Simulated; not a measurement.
The numbers below are computed, except where a source is named.
Effect of the nuclear size on neutral tennessine, [Rn] 5f14 6d10 7s2 7p5. Code: a radial shooting solver on a logarithmic mesh with Libxc functionals. Model: Dirac Kohn-Sham, LDA (Slater exchange, Perdew-Wang correlation), spin-unpolarised, spherical densities, finite nucleus; open shells fill j = l - 1/2 first; Fermi nuclear charge, rms radius 6.13 fm. The rms radius is varied about that value; shifts are against it.

rms radius (fm)  total energy shift (eV)  density at nucleus (e/bohr^3)  1s1/2 shift (meV)  2s1/2 shift (meV)  6s1/2 shift (meV)  6p1/2 shift (meV)  7s1/2 shift (meV)  7p1/2 shift (meV)  7p3/2 shift (meV)
4.9583                             -1630                      6.895e+07            -563000            -128000               -727               -131               -118              -12.7               5.17
5.6692                              -639                      5.993e+07            -221000             -50100               -284              -51.5              -46.0              -5.00               2.03
6.1289                                 0                      5.524e+07              0.000              0.000              0.000              0.000              0.000              0.000              0.000
6.4844                               493                      5.207e+07             170000              38600                219               39.8               35.4               3.87              -1.57
7.2137                              1500                      4.656e+07             518000             117000                665                122                108               11.8              -4.79

Slopes of the eigenvalues against <r^2> in GHz/fm^2, as finite differences over the two radii next to the reference (eigenvalue slopes, not the field-shift constants of lines): 1s1/2 9540000, 2s1/2 2160000, 6s1/2 12300, 6p1/2 2230, 7s1/2 1990, 7p1/2 216, 7p3/2 -87.9.

Timing: 5 timed runs behind this took 0.21 s of wall time each, on one thread (processor not recorded).
